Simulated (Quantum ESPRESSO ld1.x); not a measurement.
Results of a calculation; reference values are marked as such.
Rn+, 85 electrons, occupied as [Hg] 6p5. Level of theory: scalar-relativistic Kohn-Sham, PW91, spin-unpolarised, spherical densities, point nucleus (ld1.x of Quantum ESPRESSO 7.5).

Normalised radial functions P(r) = r R(r), r in bohr:

r	4f	6p
0.002626	0.0000	0.0062
0.003559	0.0000	0.0100
0.004785	0.0000	0.0159
0.006484	0.0000	0.0251
0.008718	0.0001	0.0383
0.01182	0.0004	0.0571
0.01589	0.0013	0.0803
0.02153	0.0037	0.1053
0.02918	0.0105	0.1220
0.03923	0.0277	0.1139
0.05317	0.0706	0.0620
0.07148	0.1628	-0.0344
0.09687	0.3488	-0.1403
0.1313	0.6616	-0.1628
0.1765	1.0684	-0.0350
0.2392	1.4643	0.1751
0.3216	1.6286	0.2323
0.4359	1.4365	-0.0002
0.5908	0.9703	-0.3157
0.7943	0.4922	-0.3289
1.076	0.1692	0.0610
1.447	0.0384	0.5324
1.961	0.0047	0.7549
2.637	0.0003	0.6393
3.574	0.0000	0.3563
4.844	0.0000	0.1309
6.512	0.0000	0.0295

4f: eigenvalue -226.23 eV, 0 radial nodes, <r> = 0.407 bohr, 90 % of the charge inside 0.639 bohr. 6p: eigenvalue -16.006 eV, 4 radial nodes at r = 0.0650, 0.186, 0.436, 1.04 bohr, <r> = 2.35 bohr, 90 % of the charge inside 3.44 bohr.

The run behind this took 0.77 s (wall time) on one thread (processor not recorded).
